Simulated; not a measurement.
Reactions of CH₉AlSiSn (`[CH3][AlH][SnH2][SiH3]`).

Gas-phase electronic energies from the program, PBE0-D4/def2-TZVP geometries. CCSD(T)/CBS adds triple-zeta CCSD(T) − MP2 to the extrapolated MP2 energy (def2 sets, frozen cores). This one scheme is used for every species. DFT in def2-TZVPP. Elements past krypton have def2 core potentials. For Br, Ga, Ge, Sn outer-core shells are correlated without core-valence functions, which leaves a few kJ/mol of doubt a bond. Scalar relativity is left out up to krypton. Each species was taken in one conformer, which may not be the lowest. Close contacts that the SMILES don't draw, and that count in the energies: S···Al 2.56 Å in `[CH3][AlH][O]CS`.

```
                                                                                        reaction  CCSD(T)/CBS(def2) (kcal/mol)
                `[CH3][AlH][SnH2][SiH3]` + `C[SiH2]N` → `[CH3][AlH][NH][SiH2]C` + `[SiH3][SnH3]`                         -14.1
                `[CH3][AlH][SnH2][SiH3]` + `O[SiH2]S` → `O[SiH2][SnH2][SiH3]` + `[CH3][AlH][SH]`                             ?
                         `[CH3][AlH][SnH2][SiH3]` + `N=CS` → `[SiH3]/N=C\S` + `[CH3][AlH][SnH3]`                          -0.3
                            `[CH3][AlH][SnH2][SiH3]` + BH₃ → `[BH2][SnH2][SiH3]` + `[CH3][AlH2]`                          13.3
         `[CH3][AlH][SnH2][SiH3]` + `Cl[CH2][GeH3]` → `[CH3][AlH][GeH3]` + `[SiH3][SnH2][CH2]Cl`                           5.7
                 `[CH3][AlH][SnH2][SiH3]` + `O[SiH2]O` → `[CH3][AlH][O][SiH2]O` + `[SiH3][SnH3]`                         -27.2
`[CH3][AlH][SnH2][SiH3]` + `[OH][Ga]([Br])[Br]` → `[SiH3][O][Ga]([Br])[Br]` + `[CH3][AlH][SnH3]`                         -15.0
                 `[CH3][AlH][SnH2][SiH3]` + `N[SiH3]` → `[SiH3][NH][SnH2][SiH3]` + `[CH3][AlH2]`                             ?
                           `[CH3][AlH][SnH2][SiH3]` + `OCS` → `[CH3][AlH][O]CS` + `[SiH3][SnH3]`                             ?
                              `[CH3][AlH][SnH2][SiH3]` + HCl → `[CH3][AlH][Cl]` + `[SiH3][SnH3]`                         -28.9
```

(1) Fill in the missing values. (An estimate is asked.)

Largest T1 diagnostic: 0.015, for `[SiH3]/N=C\S`.

Results:

(1) The calculation gave: `[CH3][AlH][SnH2][SiH3]` + `O[SiH2]S` → `O[SiH2][SnH2][SiH3]` + `[CH3][AlH][SH]`: -6.1 kcal/mol; `[CH3][AlH][SnH2][SiH3]` + `N[SiH3]` → `[SiH3][NH][SnH2][SiH3]` + `[CH3][AlH2]`: +10.8 kcal/mol; `[CH3][AlH][SnH2][SiH3]` + `OCS` → `[CH3][AlH][O]CS` + `[SiH3][SnH3]`: -27.3 kcal/mol.

Wall times of runs on species here (2 to 15 atoms): PBE0-D4/def2-TZVPP single point (26 runs), 0.2 to 12 s each on 2 to 4 threads; PBE0-D4/def2-TZVP relaxation (26 runs), 0.65 s to 4.9 min each on 2 to 4 threads, plus one NVIDIA H100 GPU for one of the runs; CCSD(T)/def2-TZVPP single point (26 runs), 0.25 s to 5.9 min each on 2 to 4 threads, plus one NVIDIA H100 GPU for one of the runs; PBE0-D4/def2-TZVP vibrational analysis (21 runs), 1.5 s to 3.3 min each on 2 to 4 threads, plus one NVIDIA H100 GPU for one of the runs. They ran on various AMD EPYC, Arm Neoverse and Intel Xeon processors (where recorded). Some hosts and some GPUs were shared, so the times are rough. The program was a development build.
